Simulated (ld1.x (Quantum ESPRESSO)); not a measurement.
**Building the ultrasoft potential for Lr (LDA (PZ), fully relativistic).**

```json
{"Element": "lawrencium (Lr)", "Generator": "ld1.x (Quantum ESPRESSO) 7.5", "Type": "ultrasoft", "Functional": "LDA (PZ)", "Relativity": "fully relativistic", "Frozen core": "[Xe] 4f14 5d10", "Valence charge": "25", "Reference configuration": "5f14 6s2 6p6 6d0 7s2 7p0 (charge +1)", "Partial waves": "6s (bound): rcut 1.90, rcutus 2.05 bohr; 7s (bound): rcut 1.90, rcutus 2.05 bohr; 6p (bound): rcut 2.40, rcutus 3.15 bohr; 7p (bound, empty): rcut 2.40, rcutus 3.15 bohr; 6d (bound, empty): rcut 2.55, rcutus 3.45 bohr; 6d channel at 3.5 Ry: rcut 2.55, rcutus 3.45 bohr; 5f (bound): rcut 0.80, rcutus 1.10 bohr; 5f channel at 0.9 Ry: rcut 0.80, rcutus 1.10 bohr", "Local potential": "all-electron potential smoothed inside 2.30 bohr (lloc = -1)", "Core correction": "none", "Augmentation charge": "built from norm-conserving waves at rcut, not smoothed further"}
```

Open shells are filled in proportion to 2j + 1 (rel_dist='average').

All-electron outer shells of the reference configuration (LDA (PZ), scalar-relativistic, ld1.x):

| shell | level (eV) | outermost node (bohr) | outermost maximum (bohr) |
| --- | --- | --- | --- |
| 5p | -327.27 | 0.34 | 0.58 |
| 5d | -166.03 | 0.36 | 0.64 |
| 6s | -79.44 | 0.62 | 1.07 |
| 6p | -38.05 | 0.72 | 1.32 |
| 5f | -19.91 | 0.35 | 0.76 |
| 7s | -11.78 | 1.39 | 2.76 |
| 6d | -8.34 | 0.86 | 1.99 |
| 7p | -6.08 | 1.82 | 3.87 |

Is a potential produced?

No. ld1.x (Quantum ESPRESSO) 7.5 stopped with "chargeps: negative rho": the pseudo-density turned negative during the self-consistent test, most likely because a state had been found with a wrong node count and its wave set to zero before. Before that it printed "Warning: n=1, l=0 expected 0 nodes, found 1".

Time and hardware: the run behind this lasted 1.1 s of wall time on one thread (processor not recorded).
